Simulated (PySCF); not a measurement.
Screening by computed properties: pick the candidate that meets the target.

All species are isolated and taken at one optimised geometry, non-relativistic unless stated; the electronic structure was computed with PySCF and density fitting.

Dipoles, sizes and rotational constants follow the conformer. The torsions of the flexible species, by atom-mapped SMILES:
- `[O:1]=[S@:2]1[CH:3]=[C:4]([CH2:5][F:6])[CH2:7][CH2:8]1`: C3–C4–C5–F6 -2°
- `[CH3:1][Si:2]([CH3:3])([CH3:4])[n:5]1[n:6][cH:7][c:8]([SiH3:9])[n:10]1`: C1–Si2–N5–N6 76°
- `[CH3:1][c:2]1[n:3][n:4][c:5]([CH:6]=[O:7])[c:8]([CH3:9])[n:10]1`: N4–C5–C6–O7 180°
- `[CH2:1]=[CH:2][C:3]([CH3:4])([CH3:5])[CH3:6]`: C1–C2–C3–C4 121°
- `[CH3:1][CH2:2][C@@H:3]([CH3:4])[S:5][C@@H:6]([CH3:7])[CH2:8][CH3:9]`: C1–C2–C3–C4 -57°, C2–C3–S5–C6 84°, C3–S5–C6–C7 90°, S5–C6–C8–C9 68°
- `[CH2:1]=[CH:2][c:3]1[cH:4][n:5][n:6][n:7][c:8]1[C:9]([F:10])([F:11])[F:12]`: C1–C2–C3–C4 -30°, N7–C8–C9–F10 8°
- `[CH3:1][CH2:2][C@@H:3]([CH3:4])[C@@:5]([CH3:6])([Cl:7])[CH2:8][CH3:9]`: C1–C2–C3–C4 80°, C2–C3–C5–C6 -56°, C3–C5–C8–C9 -173°

The conformers of `C#C[C@@H]1CCN2CCC[C@@H]12` aren't listed.

(1) Wanted: dipole moment above 3 D (PBE0/pcSseg-1) and smallest rotational constant above 0.73 GHz (GFN2-xTB), at GFN2-xTB geometries. Which candidate meets both?
A. `CC[C@@H](C)S[C@@H](C)CC`
B. `C=CC(C)(C)C`
C. `C[Si](C)(C)N1N=CC([SiH3])=N1`
D. `FC(F)(c1nnncc1C=C)F`
E. `O=[S@]1C=C(CF)CC1`
F. `Cc1nc(nnc1C=O)C`

(2) Wanted: HOMO–LUMO gap between 6.5 eV and 7.6 eV (PBE0/pcSseg-1) and HOMO energy above -6.8 eV (PBE0/pcSseg-1), at GFN2-xTB geometries. Which candidate meets both?
A. `C=CC(C)(C)C`
B. `CC[C@@H](C)[C@@](C)(Cl)CC`
C. `O=[S@]1C=C(CF)CC1`
D. `C[Si](C)(C)N1N=CC([SiH3])=N1`
E. `Cc1nnc(C=O)c(C)n1`
F. `C#C[C@@H]1CCN2CCC[C@H]21`

## Answers

(1) E. Computed values:
| species | dipole moment | smallest rotational constant |
| --- | --- | --- |
| C=CC(C)(C)C | 0.35 D | 2.661 GHz |
| C[Si](C)(C)N1N=CC([SiH3])=N1 | 1.22 D | 0.480 GHz |
| CC[C@@H](C)S[C@@H](C)CC | 1.62 D | 0.694 GHz |
| Cc1nc(nnc1C=O)C | 2.26 D | 0.763 GHz |
| O=[S@]1C=C(CF)CC1 | 4.62 D | 0.922 GHz |
| FC(F)(c1nnncc1C=C)F | 5.43 D | 0.597 GHz |

(2) F. Computed values:
| species | HOMO–LUMO gap | HOMO energy |
| --- | --- | --- |
| Cc1nnc(C=O)c(C)n1 | 4.45 eV | -7.07 eV |
| O=[S@]1C=C(CF)CC1 | 5.91 eV | -6.62 eV |
| C#C[C@@H]1CCN2CCC[C@H]21 | 7.07 eV | -6.01 eV |
| C[Si](C)(C)N1N=CC([SiH3])=N1 | 7.27 eV | -7.62 eV |
| C=CC(C)(C)C | 7.99 eV | -7.41 eV |
| CC[C@@H](C)[C@@](C)(Cl)CC | 9.13 eV | -8.09 eV |

Cost: 8 timed runs behind this (PBE0/pcSseg-1 NMR shielding; inputs of 15 to 27 atoms) took 19 s to 2.6 min of wall time each (median 80 s), on one thread of Arm Neoverse V1 or Intel Xeon (where recorded). Some hosts were shared, so the times are rough.
